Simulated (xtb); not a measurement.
C3H9O2Si, charge -1, singlet, geometry from GFN2-xTB of the parent state (a state made from the parent by changing its charge); xtb 6.7.1 with GFN2-xTB.

Input for xtb:
```
$ xtb mol.xyz --gfn 2 --chrg -1 --uhf 0 --json

# file mol.xyz
15

C     -2.27314975    -0.92735090    -0.31781864
O     -0.89153368    -0.76475197    -0.30457590
Si     0.01879470     0.30171243     0.56011980
C     -0.41433734     2.11669430     0.18789395
O      1.53336288     0.10005209    -0.00807647
C      2.17956423    -1.07113937    -0.39841495
H     -2.77974504     0.01491483    -0.54257224
H     -2.51783790    -1.65840423    -1.09001329
H     -2.63045096    -1.29367249     0.64835554
H     -0.40713752     2.28924205    -0.88724470
H     -1.39942526     2.36869412     0.56743619
H      0.30253740     2.79012505     0.64172654
H      2.98617148    -0.79876014    -1.08128763
H      1.49088979    -1.75239707    -0.90080548
H      2.60477603    -1.57534139     0.47398452
```

It wrote (shortened):

```
   ID    Z sym.   atoms
    1    6 C      1, 4, 6
    2    8 O      2, 5
    3   14 Si     3
    4    1 H      7-15

           -------------------------------------------------
          |                Calculation Setup                |
           -------------------------------------------------

           -------------------------------------------------
          |                 G F N 2 - x T B                 |
           -------------------------------------------------

          ...................................................
          :                      SETUP                      :
          :.................................................:
          :  # basis functions                  39          :
          :  # atomic orbitals                  38          :
          :  # shells                           22          :
          :  # electrons                        38          :
          :  max. iterations                   250          :
          :  Hamiltonian                  GFN2-xTB          :
          :  restarted?                      false          :
          :  GBSA solvation                  false          :
          :  PC potential                    false          :
          :  electronic temp.          300.0000000     K    :
          :  accuracy                    1.0000000          :
          :  -> integral cutoff          0.2500000E+02      :
          :  -> integral neglect         0.1000000E-07      :
          :  -> SCF convergence          0.1000000E-05 Eh   :
          :  -> wf. convergence          0.1000000E-03 e    :
          :  Broyden damping             0.4000000          :
          :  net charge                         -1          :
          :  unpaired electrons                  0          :
          ...................................................

 iter      E             dE          RMSdq      gap      omega  full diag
   1    -21.1229013 -0.211229E+02  0.117E+01    3.99       0.0  T
   2    -21.2478021 -0.124901E+00  0.857E+00    4.15       1.0  T
   3    -21.2452322  0.256990E-02  0.190E+00    4.48       1.0  T
   4    -21.2536413 -0.840904E-02  0.793E-01    4.60       1.0  T
   5    -21.2539955 -0.354291E-03  0.284E-01    4.62       1.0  T
   6    -21.2540083 -0.127935E-04  0.752E-02    4.63       1.0  T
   7    -21.2540104 -0.204389E-05  0.254E-02    4.63       1.0  T
   8    -21.2540107 -0.270895E-06  0.729E-03    4.63       3.5  T
   9    -21.2540107 -0.387887E-07  0.316E-03    4.63       8.2  T
  10    -21.2540107 -0.551307E-08  0.194E-03    4.63      13.3  T
  11    -21.2540107 -0.326086E-09  0.300E-04    4.63      86.2  T
  12    -21.2540107 -0.129685E-09  0.103E-04    4.63     249.7  T

   *** convergence criteria satisfied after 12 iterations ***

         :::::::::::::::::::::::::::::::::::::::::::::::::::::
         ::                     SUMMARY                     ::
         :::::::::::::::::::::::::::::::::::::::::::::::::::::
         :: total energy             -21.049446762001 Eh    ::
         :: gradient norm              0.118381185461 Eh/a0 ::
         :: HOMO-LUMO gap              4.628610102696 eV    ::
         ::.................................................::
         :: SCC energy               -21.253982645467 Eh    ::
         :: -> isotropic ES            0.171560703067 Eh    ::
         :: -> anisotropic ES         -0.014375512183 Eh    ::
         :: -> anisotropic XC         -0.019621973426 Eh    ::
         :: -> dispersion             -0.010373992898 Eh    ::
         :: repulsion energy           0.204535883466 Eh    ::
         :: add. restraining           0.000000000000 Eh    ::
         :: total charge              -1.000000000000 e     ::
         :::::::::::::::::::::::::::::::::::::::::::::::::::::

           -------------------------------------------------
          |                Property Printout                |
           -------------------------------------------------

    * Orbital Energies and Occupations

         #    Occupation            Energy/Eh            Energy/eV
      -------------------------------------------------------------
         1        2.0000           -0.5270671             -14.3422
       ...           ...                  ...                  ...
         7        2.0000           -0.3595779              -9.7846
         8        2.0000           -0.3568715              -9.7110
         9        2.0000           -0.3528869              -9.6025
        10        2.0000           -0.3450176              -9.3884
        11        2.0000           -0.3370766              -9.1723
        12        2.0000           -0.2782527              -7.5716
        13        2.0000           -0.2720658              -7.4033
        14        2.0000           -0.2695035              -7.3336
        15        2.0000           -0.2379487              -6.4749
        16        2.0000           -0.2326211              -6.3299
        17        2.0000           -0.2211235              -6.0171
        18        2.0000           -0.1950690              -5.3081
        19        2.0000           -0.0549027              -1.4940 (HOMO)
        20                          0.1151955               3.1346 (LUMO)
        21                          0.1222115               3.3255
        22                          0.1832733               4.9871
        23                          0.2317835               6.3072
        24                          0.2551035               6.9417
        25                          0.2945943               8.0163
        26                          0.3017970               8.2123
        27                          0.3247972               8.8382
        28                          0.3547586               9.6535
        29                          0.3601822               9.8011
        30                          0.3714207              10.1069
       ...                                ...                  ...
        38                          1.0658478              29.0032
      -------------------------------------------------------------
                  HL-Gap            0.1700983 Eh            4.6286 eV
             Fermi-level            0.0301464 Eh            0.8203 eV

     #   Z          covCN         q      C6AA      α(0)
     1   6 C        3.674     0.086    19.372     6.307
     2   8 O        1.621    -0.469    22.247     6.366
     3  14 Si       2.517     0.242   187.417    30.003
     4   6 C        3.649    -0.162    24.010     7.039
     5   8 O        1.621    -0.469    22.258     6.368
     6   6 C        3.679     0.091    19.280     6.290
     7   1 H        0.924    -0.020     3.424     2.894
     8   1 H        0.924    -0.018     3.383     2.876
     9   1 H        0.924    -0.013     3.295     2.839
    10   1 H        0.925    -0.062     4.406     3.283
    11   1 H        0.925    -0.086     5.085     3.526
    12   1 H        0.925    -0.070     4.611     3.358
    13   1 H        0.924    -0.020     3.433     2.898
    14   1 H        0.924    -0.009     3.223     2.808
    15   1 H        0.924    -0.021     3.459     2.909

 Mol. C6AA /au·bohr⁶  :       2869.548672
 Mol. C8AA /au·bohr⁸  :      82711.755973
 Mol. α(0) /au        :         89.762685

Wiberg/Mayer (AO) data.
largest (>0.10) Wiberg bond orders for each atom

 ---------------------------------------------------------------------------
     #   Z sym  total        # sym  WBO       # sym  WBO       # sym  WBO
 ---------------------------------------------------------------------------
     1   6 C    3.986 --     2 O    1.052     7 H    0.984     8 H    0.982
                             9 H    0.979
     2   8 O    2.048 --     1 C    1.052     3 Si   0.900
     3  14 Si   2.566 --     5 O    0.906     2 O    0.900     4 C    0.805
     4   6 C    3.887 --    12 H    1.013    11 H    1.013    10 H    0.992
                             3 Si   0.805
     5   8 O    2.049 --     6 C    1.047     3 Si   0.906
     6   6 C    3.986 --     5 O    1.047    14 H    0.987    13 H    0.981
                            15 H    0.978
     7   1 H    1.000 --     1 C    0.984
     8   1 H    1.000 --     1 C    0.982
     9   1 H    1.000 --     1 C    0.979
    10   1 H    0.996 --     4 C    0.992
    11   1 H    0.993 --     4 C    1.013
    12   1 H    0.995 --     4 C    1.013
    13   1 H    1.000 --     6 C    0.981
    14   1 H    1.000 --     6 C    0.987
    15   1 H    0.999 --     6 C    0.978
 ---------------------------------------------------------------------------

Topologies differ in total number of bonds
Writing topology from bond orders to xtbtopo.mol

molecular dipole:
                 x           y           z       tot (Debye)
 q only:       -0.189      -1.065       0.361
   full:       -0.296      -0.759      -1.540       4.428
molecular quadrupole (traceless):
                xx          xy          yy          xz          yz          zz
 q only:       -1.037       0.255      -5.362      -0.513      -1.170       6.399
  q+dip:        0.138      -0.231      -2.041      -0.404      -2.883       1.903
   full:        3.011      -0.900      -0.472      -0.170      -1.681      -2.539

           -------------------------------------------------
          | TOTAL ENERGY              -21.049446762001 Eh   |
          | GRADIENT NORM               0.118381185461 Eh/α |
          | HOMO-LUMO GAP               4.628610102696 eV   |
           -------------------------------------------------

normal termination of xtb
```
